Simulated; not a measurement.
Someone proposes this structure and relaxes it. BiF2 (intended: SMILES [F][Bi][F]), all coordinates scaled by 1.25.

```xyz
3

Bi     1.0304     0.4472     0.3735
F     -0.6934     1.2121    -1.4149
F     -0.3370    -1.6594     1.0414
```
Charge 0, spin multiplicity 2.

Problem. Does this structure survive relaxation with PBE/def2-TZVP with def2 ECPs, unrestricted, and what comes out?

Solution. After 6 energy evaluations the energy has fallen by 63.8 kcal/mol and the intended bonds are there. Against the start: Newly counted as bonds: Bi1–F2 (2.60 → 2.04 Å), Bi1–F3 (2.60 → 2.04 Å). The end point (C2v): minimum.

Final geometry:
Bonds (Å): Bi1–F2 2.036, Bi1–F3 2.036; angles (°): F2–Bi1–F3 96.9.

At the end point <S²> = 0.75. Spin–orbit coupling is left out, which matters for heavy atoms. Bonds are judged by distance (1.2 times the sum of covalent radii, 1.32 for bridging hydrogen, 1.5 where pieces are held stiffly; atoms across a flat four-ring of two O, N, S or halogen bridges, and doubly bridged s-block atoms, are not joined).
